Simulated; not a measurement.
Reactions of CH7PSSi (`C[SiH2]SP`).

Program: an electronic-structure code. Geometries: PBE0-D4/def2-TZVP. ΔE: electronic, gas phase. CCSD(T)/CBS adds triple-zeta CCSD(T) − MP2 to the extrapolated MP2 energy (def2 sets, frozen cores). This one scheme is used for every species. Functionals use def2-TZVPP. For As outer-core shells are correlated without core-valence functions, which leaves a few kJ/mol of doubt a bond. Scalar relativity is left out up to krypton. Each species was taken in one conformer, which may not be the lowest.

```json
{"reaction": "`C[SiH2]SP` + `O[AsH2]` → `C[SiH2][AsH]O` + `PS`", "HF/CBS(def2) (kJ/mol)": "42", "ωB97X-V (kJ/mol)": "36", "r2SCAN-D4 (kJ/mol)": "36"}
{"reaction": "`C[SiH2]SP` + H–F → `C[SiH2]F` + `PS`", "HF/CBS(def2) (kJ/mol)": "-106", "ωB97X-V (kJ/mol)": "-78", "r2SCAN-D4 (kJ/mol)": "-75"}
{"reaction": "`C[SiH2]SP` + `C[BH][AlH2]` → `C[BH][AlH][SiH2]C` + `PS`", "HF/CBS(def2) (kJ/mol)": "66", "ωB97X-V (kJ/mol)": "60", "r2SCAN-D4 (kJ/mol)": "57"}
{"reaction": "`C[SiH2]SP` + `B1N[SiH2]1` → `C[SiH2]B1N[SiH2]1` + `PS`", "HF/CBS(def2) (kJ/mol)": "70", "ωB97X-V (kJ/mol)": "67", "r2SCAN-D4 (kJ/mol)": "67"}
{"reaction": "`C[SiH2]SP` + `BS` → `BS[SiH2]C` + `PS`", "HF/CBS(def2) (kJ/mol)": "5", "ωB97X-V (kJ/mol)": "9", "r2SCAN-D4 (kJ/mol)": "11"}
```

**Question.** Give the CCSD(T)/CBS values in the same order. (An estimate is asked.)

**Answer.** Computed: 38, -70, 62, 68, 10 kJ/mol.

Largest T1 diagnostic: 0.015, for `BS`.

Wall-clock times of runs on species here (2 to 15 atoms): PBE0-D4/def2-TZVPP single point (12 runs), 0.15 to 5.5 s each; PBE0-D4/def2-TZVP vibrational analysis (9 runs), 1.2 s to 2.4 min each. They ran on 2 to 4 threads of various AMD EPYC, Arm Neoverse and Intel Xeon processors (where recorded). Some hosts were shared, so the times are rough. The program was a development build.
